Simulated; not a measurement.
Reaction (hydrogenolysis of a C–F bond): `F[C]1=C[BH][AlH]1` + H₂ → `[BH]1C=[CH][AlH]1` + H–F

Isolated molecules relaxed with PBE0-D4/def2-TZVP; ΔE leaves out vibrations. CBS: MP2 limit from def2 TZ/QZ plus the TZ coupled-cluster correction, frozen cores. This one scheme is used for every species. DFT in def2-TZVPP. HSE06 is defined as in plane-wave codes.

```json
{"level": "LDA (SPW92)", "ΔE (kJ/mol)": "-45.7"}
{"level": "BLYP", "ΔE (kJ/mol)": "-45.3"}
{"level": "r2SCAN", "ΔE (kJ/mol)": "-50.7"}
{"level": "HSE06", "ΔE (kJ/mol)": "-59.1"}
```

(1) What does CCSD(T)/CBS give? (Best estimate.)

Largest T1 diagnostic among the species: 0.014.

Answers

(1) The program gave: -70.2 kJ/mol. The listed levels differ from it by 24.5, 24.9, 19.5, 11.1 kJ/mol.

At CCSD(T), def2-SVP lies +13.1 kJ/mol from the extrapolated value and def2-TZVPP +3.3 kJ/mol. From r2SCAN to r2SCAN0 (25 % exact exchange), in def2-TZVPP and without D4, ΔE moves by −9.1 kJ/mol.

CCSD(T)/CBS has its own doubt, a few kJ/mol and more with outer-core shells, so smaller differences from it don't rank the levels.

Wall times of runs on species here (2 to 8 atoms): CCSD(T)/def2-SVP single point (4 runs), 0.1 to 3.3 s each; PBE0-D4/def2-TZVP vibrational analysis (4 runs), 0.15 s to 2.4 min each. They ran on 2 threads of Arm Neoverse V1 or Intel Xeon Platinum 8581C (where recorded). Some hosts were shared, and the program was a development build.
